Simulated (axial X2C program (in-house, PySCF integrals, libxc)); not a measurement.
# NCmN: the levels of the configuration f(δφ)4 f(π)0

Calculated with an in-house all-electron X2C program for linear molecules (integrals from PySCF): two-component X2C with atomic mean-field Coulomb and Gaunt terms, basis N dyall-v3z, Cm dyall-v3z (cores contracted in-house). Orbitals come from Hartree–Fock averaged over the configuration Cm f(δφ)4 f(π)0; CI then distributes these electrons over the f(δφ), f(π) shells of Cm.

N–Cm–N held linear, both bonds 1.637 Å (near the minimum of the configuration average).

Active spinors (ω > 0):

| shell | ω | ε (eV) | character |
| --- | --- | --- | --- |
| f(δφ) | 3/2 | -4.18 | 98% Cm f |
| f(δφ) | 5/2 | -4.05 | 100% Cm f |
| f(δφ) | 5/2 | -2.92 | 100% Cm f |
| f(δφ) | 7/2 | -2.54 | 100% Cm f |
| f(π) | 1/2 | 5.61 | 66% Cm f, 16% N p, 16% Cm p |
| f(π) | 3/2 | 5.85 | 78% Cm f, 14% N p, 5% Cm p |

Lowest levels of this model:

```
 Ω  energy (cm⁻¹)     g∥  configuration
 0              0   0.00    100% f(δφ)4
 1           2656   3.90    100% f(δφ)4
 2           5145   7.85    100% f(δφ)4
 0          14090   0.00    100% f(δφ)4
 5          15308   9.99    100% f(δφ)4
 4          16601   6.96    100% f(δφ)4
 6          18017  13.18    100% f(δφ)4
 0          18085   0.00     99% f(δφ)4
 5          20648  10.03     99% f(δφ)4
 0          20947   0.00     99% f(δφ)4
 4          22130   7.18     99% f(δφ)4
 1          22230   3.28    100% f(δφ)4
10          22404  20.07    100% f(δφ)4
 6          22614  12.81    100% f(δφ)4
 7          24429  15.94    100% f(δφ)4
 5          24442  10.15     99% f(δφ)4
 3          24959   4.06     99% f(δφ)4
 1          26015   3.55     99% f(δφ)4
 1          27990   2.73     99% f(δφ)4
```

g∥ is the magnitude of 2⟨Lz + ge Sz⟩ for the +Ω component.

This point took 3.3 s on 1 thread of Arm Neoverse V2, with other jobs on the host.

There is no dynamic correlation: spin–orbit spacings and, for f shells, spacings inside one term are the most reliable numbers, splittings between terms come out too wide, and energies between configurations are not reliable, so the lowest level need not be the ground state of the molecule. At most 6 roots were kept for each Ω > 0 (twice that for Ω = 0) within 3.5 eV of the lowest, so higher up levels can be missing between those listed; levels with Ω > 0 are doubly degenerate and listed once, Ω = 0 levels singly. States that fill the shells left empty in the average are placed too high. The molecule was held linear; bending was not examined.
